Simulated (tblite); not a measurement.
Species: C₇H₈P (charge -1).
Structure used (GFN2-xTB), in Å, numbered top down from 1:
```xyz
16
C7H8P angstrom
C      2.687   -0.014    0.249
C      1.400   -0.382    0.252
C      0.261    0.424   -0.075
C      0.299    1.774   -0.432
P     -1.256    2.450   -0.779
C     -1.985    0.892   -0.439
C     -1.073   -0.069   -0.083
C     -1.458   -1.481    0.253
H      3.000    0.983   -0.014
H      3.477   -0.704    0.511
H      1.176   -1.410    0.527
H      1.203    2.363   -0.491
H     -3.052    0.724   -0.513
H     -1.168   -1.740    1.276
H     -0.978   -2.196   -0.421
H     -2.538   -1.605    0.167
```

Structure optimised with GFN2-xTB, isolated species.

Masses are those of the commonest isotopes; rigid-rotor values at the optimised geometry. The values belong to one conformer with, in the numbering `[CH2:1]=[CH:2][c:3]1[cH:4][p-:5][cH:6][c:7]1[CH3:8]`, C1–C2–C3–C4 -2°.

(1) Give the principal moments of inertia and the rotational constants in MHz.

(2) Classify the top.

(3) What does the inertial defect say?

(4) Give the other two planar moments, Paa and Pbb, and the rms extents of the mass along the axes.

Results:

(1) Ia = 195.73, Ib = 331.49, Ic = 524.05 u·Å²; 505379 MHz·u·Å²/I gives A = 2582, B = 1525, C = 964.4 MHz.

(2) An asymmetric top: κ = (2 × 1525 − 2582 − 964.4)/(2582 − 964.4) = -0.31.

(3) Not planar: Δ = Ic − Ia − Ib = -3.17 u·Å². For a rigid frame Δ = −2 Σ m c², so Σ m c² = 1.59 u·Å² lies off the ab plane: 1.58 from hydrogen and 0.01 from heavier atoms. The atom farthest from that plane is 0.89 Å away.

(4) Paa = Σ m a² = (Ib + Ic − Ia)/2 = 329.91 and Pbb = Σ m b² = (Ia + Ic − Ib)/2 = 194.14 u·Å². With the mass M = 123.04 u, the rms extents √(P/M) along a, b and c are 1.64, 1.26, 0.11 Å.

Its GFN2-xTB frequencies are all real (lowest 93 cm⁻¹). Constants of a rigid frame at the computed geometry: no zero-point averaging, no centrifugal distortion.

Hardware: Arm Neoverse V2, one thread, shared host with 48 logical CPUs at a one-minute load of 14. Cost: 0.28 s of wall time. That covers the optimisation of the geometry.
